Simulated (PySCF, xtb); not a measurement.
Ga(H)2(Cl)(NH3) (ClGaH₅N), SMILES N.[GaH2][Cl] (of its parts, which are bonded in the computed structure), neutral, multiplicity 1.

GFN2-xTB (xtb 6.7.1) at its own geometry gives an orbital gap of 7.27 eV and a dipole moment of 6.10 D.

Geometry: PBE0-D3(BJ)/def2-SVP.

Q: What does PBE0/def2-TZVPD (PySCF) give? (Estimate from the structure and the level; the computed values follow.)

A: gap 6.89 eV (levels -7.61 and -0.71 eV), dipole 5.66 D.
